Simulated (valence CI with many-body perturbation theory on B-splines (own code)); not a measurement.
Sensitivity of CI+MBPT for Ta LIII

Calculated by relativistic CI+MBPT: three valence electrons over a frozen Dirac-Fock core [Ar], a basis of 6 s, 6 p, 5 d, 5 f, 1 g functions for each j, with the one-electron correlation potential Σ1, the two-electron term Σ2, the three-electron term Σ3, Breit, model QED; selected CI, second order for the rest, scaled by the run's own slope (own B-spline code, finite nucleus).

No measured spectrum was set against this ion. As an estimate, large intervals hold to a few tenths of a per cent, small ones and those within an open d or f shell to about a per cent. The list stops below the first excitations out of the core. Only levels of the ground parity were solved; by the run's estimate the other parity begins above the list, which can be wrong where configurations are misplaced.

The reference run has the lowest level (3d3/2^3) J=3/2 and an ionisation energy of 4878.71 eV. Its largest variational space holds 2186 state functions.

Levels are named by their leading jj configuration (3d3/2^4 stands for four electrons in 3d with j = 3/2), which in mixed levels can hold well under half, so a name can repeat and another be missing. Letters in brackets count levels of one name in rising energy.

Changed runs:
A. scale of Σ1 1 → 0; scale of Σ2 1 → 0; three-electron term on → off
B. scale of Σ1 1 → 0; scale of Σ2 1 → 0; three-electron term on → off; averaging of valence orbitals over low configurations on → off
C. highest l with Σ1, explicit Σ2 and valence Breit (higher l get mean screening factors) 3 → 0; scale of Σ2 1 → 1.2
D. scale of Σ1 1 → -1 (bad on purpose)

Excitation energies of the reference run in cm⁻¹, and shifts in cm⁻¹:

| Level | Reference | A | B | C | D |
| --- | --- | --- | --- | --- | --- |
| (3d3/2^2 3d5/2) J=5/2 [a] | 492756 | -6056 | -5899 | -4776 | -4059 |
| (3d3/2^2 3d5/2) J=3/2 | 543277 | -3625 | -3600 | -3580 | -4059 |
| (3d3/2^2 3d5/2) J=9/2 | 572613 | -5703 | -5713 | +6943 | -4104 |
| (3d3/2^2 3d5/2) J=7/2 | 572785 | -4478 | -4457 | +4278 | -4186 |
| (3d3/2^2 3d5/2) J=1/2 | 585776 | -1742 | -1807 | +459 | -4126 |
| (3d3/2^2 3d5/2) J=5/2 [b] | 770298 | +1195 | +932 | +1679 | -4484 |
| (3d3/2 3d5/2^2) J=7/2 [a] | 1055330 | -9997 | -9857 | -6120 | -8131 |
| (3d3/2 3d5/2^2) J=9/2 | 1091630 | -10568 | -10479 | +269 | -8220 |
| (3d3/2 3d5/2^2) J=3/2 [a] | 1133210 | -5245 | -5239 | -7567 | -8255 |
| (3d3/2 3d5/2^2) J=1/2 | 1156640 | -5378 | -5476 | -3762 | -8291 |
| (3d3/2 3d5/2^2) J=11/2 | 1167640 | -10364 | -10425 | +6723 | -8264 |
| (3d3/2 3d5/2^2) J=5/2 [a] | 1170030 | -3562 | -3618 | -3235 | -8173 |
| Ionisation energy (eV) | 4878.71 | -8.79 | -8.75 | +0.27 | -5.34 |

Timing: 4 timed runs behind this took 6.2 to 17 s of wall time each, on one thread of Intel Xeon Platinum 8488C (Sapphire Rapids). The hosts were shared, so the times are rough.
